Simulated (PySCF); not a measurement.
**Ionising AtSe**

UHF-CCSD(T); basis At cc-pVDZ-PP with ECP60, Se cc-pVDZ-PP with ECP10; scalar-relativistic core potentials; PySCF 2.14. Neutral (UHF): doublet (π ↑), Re = 2.611 Å, ωe = 221 cm⁻¹, De = 1.49 eV.

AtSe⁺ (UHF): triplet (π ↑↑), Re = 2.508 Å, ωe = 257 cm⁻¹. The energies at the minima are -633.45510 hartree for AtSe and -633.15652 for AtSe⁺.

(1) Work out the adiabatic ionisation energy, without and with harmonic zero-point energies (1 hartree = 27.2114 eV, 1 eV = 8065.5 cm⁻¹), and the change of the bond length.

Correlated steps freeze 8 core orbitals. Correlated levels converge slowly with the basis: in double zeta they bind strong bonds too weakly, by up to about 1 eV, and carry superposition errors of some tenths. Spin–orbit coupling is left out, which matters for elements this heavy, above all for dissociation energies. States were picked by a PBE0 search and need not be the measured ground states.

Answers

(1) At UHF-CCSD(T): 0.29858 hartree = 8.125 eV between the minima; the zero-point term (257.0 − 221.0)/2 cm⁻¹ = +0.002 eV makes it 8.127 eV. Re changes by -10.3 pm against the neutral. The electron leaves a π orbital, and the shorter bond of the ion fits an antibonding orbital, or a change in how ionic the bond is.
